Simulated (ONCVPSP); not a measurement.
Logarithmic derivatives: Er (Z = 68), ONCV

ONCVPSP 4.0.1 input, shortened (lines: element, Z, core and valence counts, functional; n l f; lmax; l rc ep ncon nbas qcut; lloc lpopt rc5 dvloc0; l nproj debl; icmod fcfact rcfact), LDA (Perdew-Wang 92), scalar-relativistic:

```
  Er 68.00    9    5  -001012      upf
    1    0    2.00
    2    0    2.00
    2    1    6.00
    3    0    2.00
    3    1    6.00
    3    2   10.00
    4    0    2.00
    4    1    6.00
    4    2   10.00
    4    3   12.00
    5    0    2.00
    5    1    6.00
    6    0    1.75
    6    1    0.25
    3
    0    2.30    0.00    4    7    4.50
    1    2.85    0.00    4    7    4.80
    2    2.65    0.42    3    6    3.60
    3    0.75    0.00    4    8   26.50
    4    5    0.70    0.00
    0    2    0.50
    1    2    2.20
    2    3    1.10
    3    2    3.40
    0    0.00    0.00
```

In the d channel the program set the typed energies aside and used 0.050, 1.150, 2.250 Ha.

The phase is arctan(r·R′/R) of the radial function R(r), unwrapped; energies in Ha, scanned from -3 to 5 Ha. A pole is an energy at which the radial function vanishes at the test radius. The pseudo phase is shifted by a multiple of π to meet the all-electron one at the reference energy, and phase errors are pseudo minus all-electron; the curves can meet again beyond the range given. Levels narrower than the energy grid can be missing from the lists of poles. Where the grid stepped over a known ghost or core level, its pole and its step of π were put in at the level’s energy.

```json
{"channel": "s", "radius (bohr)": "2.34", "reference energy (Ha)": "-0.16", "poles, all-electron": "-1.82, 2.74", "poles, pseudo": "-1.82, 2.48, 4.55", "unbroken range about the reference energy with phases within 0.05 rad": "below 2.8", "phase error 1 Ha above the reference energy (rad)": "-0.004"}
{"channel": "p", "radius (bohr)": "2.90", "reference energy (Ha)": "-0.05", "poles, all-electron": "-0.93, 1.81", "poles, pseudo": "-0.93, 1.80", "unbroken range about the reference energy with phases within 0.05 rad": "below 3.1", "phase error 1 Ha above the reference energy (rad)": "-0.000"}
{"channel": "d", "radius (bohr)": "2.68", "reference energy (Ha)": "0.05", "poles, all-electron": "0.48, 3.73", "poles, pseudo": "-0.19, 0.48, 3.73", "unbroken range about the reference energy with phases within 0.05 rad": "above -0.2", "phase error 1 Ha above the reference energy (rad)": "+0.000"}
{"channel": "f", "radius (bohr)": "0.76", "reference energy (Ha)": "-0.14", "poles, all-electron": "4.65", "poles, pseudo": "4.65", "unbroken range about the reference energy with phases within 0.05 rad": "the whole range", "phase error 1 Ha above the reference energy (rad)": "+0.000"}
```

Note: ghosts flagged at negative energy: s at -460.9 eV, p at -123.8 eV, d at -5.1 eV; no localised positive-energy state flagged. A true bound ghost makes a file unfit for plane-wave use.

Phases in the d channel:

```json
{"E (Ha)": "-2.98", "all-electron": "1.387", "pseudo": "4.529"}
{"E (Ha)": "-2.76", "all-electron": "1.378", "pseudo": "4.519"}
{"E (Ha)": "-2.54", "all-electron": "1.368", "pseudo": "4.509"}
{"E (Ha)": "-2.32", "all-electron": "1.356", "pseudo": "4.497"}
{"E (Ha)": "-2.10", "all-electron": "1.341", "pseudo": "4.482"}
{"E (Ha)": "-1.88", "all-electron": "1.324", "pseudo": "4.465"}
{"E (Ha)": "-1.66", "all-electron": "1.302", "pseudo": "4.443"}
{"E (Ha)": "-1.44", "all-electron": "1.273", "pseudo": "4.414"}
{"E (Ha)": "-1.22", "all-electron": "1.233", "pseudo": "4.374"}
{"E (Ha)": "-1.00", "all-electron": "1.175", "pseudo": "4.316"}
{"E (Ha)": "-0.78", "all-electron": "1.078", "pseudo": "4.218"}
{"E (Ha)": "-0.56", "all-electron": "0.884", "pseudo": "4.024"}
{"E (Ha)": "-0.34", "all-electron": "0.370", "pseudo": "3.507"}
{"E (Ha)": "-0.12", "all-electron": "-0.692", "pseudo": "-0.691"}
{"E (Ha)": "0.10", "all-electron": "-1.255", "pseudo": "-1.255"}
{"E (Ha)": "0.32", "all-electron": "-1.474", "pseudo": "-1.474"}
{"E (Ha)": "0.54", "all-electron": "-1.598", "pseudo": "-1.598"}
{"E (Ha)": "0.76", "all-electron": "-1.697", "pseudo": "-1.696"}
{"E (Ha)": "0.98", "all-electron": "-1.803", "pseudo": "-1.803"}
{"E (Ha)": "1.20", "all-electron": "-1.958", "pseudo": "-1.958"}
{"E (Ha)": "1.42", "all-electron": "-2.274", "pseudo": "-2.274"}
{"E (Ha)": "1.64", "all-electron": "-3.076", "pseudo": "-3.076"}
{"E (Ha)": "1.86", "all-electron": "-3.945", "pseudo": "-3.945"}
{"E (Ha)": "2.08", "all-electron": "-4.290", "pseudo": "-4.290"}
{"E (Ha)": "2.30", "all-electron": "-4.441", "pseudo": "-4.441"}
{"E (Ha)": "2.52", "all-electron": "-4.525", "pseudo": "-4.525"}
{"E (Ha)": "2.74", "all-electron": "-4.580", "pseudo": "-4.580"}
{"E (Ha)": "2.96", "all-electron": "-4.620", "pseudo": "-4.620"}
{"E (Ha)": "3.18", "all-electron": "-4.652", "pseudo": "-4.652"}
{"E (Ha)": "3.40", "all-electron": "-4.678", "pseudo": "-4.678"}
{"E (Ha)": "3.62", "all-electron": "-4.702", "pseudo": "-4.702"}
{"E (Ha)": "3.84", "all-electron": "-4.723", "pseudo": "-4.724"}
{"E (Ha)": "4.06", "all-electron": "-4.745", "pseudo": "-4.746"}
{"E (Ha)": "4.28", "all-electron": "-4.768", "pseudo": "-4.769"}
{"E (Ha)": "4.50", "all-electron": "-4.794", "pseudo": "-4.795"}
{"E (Ha)": "4.72", "all-electron": "-4.824", "pseudo": "-4.827"}
{"E (Ha)": "4.94", "all-electron": "-4.864", "pseudo": "-4.871"}
```

Timing: the ONCVPSP run behind this took 6.6 s of wall time on one thread (processor not recorded).
